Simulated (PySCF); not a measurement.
**Exercise with solution: oscillator strength and radiative lifetime**

Al(F)(OH)2(HOMe) (CH₆AlFO₃), SMILES CO.[OH][Al]([OH])[F] (of its parts, which are bonded in the computed structure), neutral, multiplicity 1.

Geometry optimised at PBE0-D3(BJ)/def2-SVP. Other conformers were not sampled.

PySCF with TDA-B3LYP/def2-SVPD puts the first singlet state with f over 0.02 at 7.09 eV (vertical), with the transition dipole (-0.541, 0.089, -0.159) in atomic units.

Task: Find the oscillator strength, the wavelength and the radiative lifetime that this transition would have in vacuum if emission retraced absorption.

Result: 
|μ|² = 0.3259 au, so |μ| = 1.45 D. ΔE = 7.09/27.211 = 0.2606 hartree. f = (2/3) ΔE |μ|² = 0.057 (the program prints 0.057).
λ = 1239.84/7.09 = 175 nm; ν = 57185 cm⁻¹.
Einstein's coefficient A = 0.6670 ν² f s⁻¹ (ν in cm⁻¹) = 1.2e8 s⁻¹, so τ = 1/A = 8.1 ns. This state is S2; the lower singlet has f = 0.013. The figure is the radiative limit of this one transition; relaxation, internal conversion, crossing to triplets and a medium change what is measured.
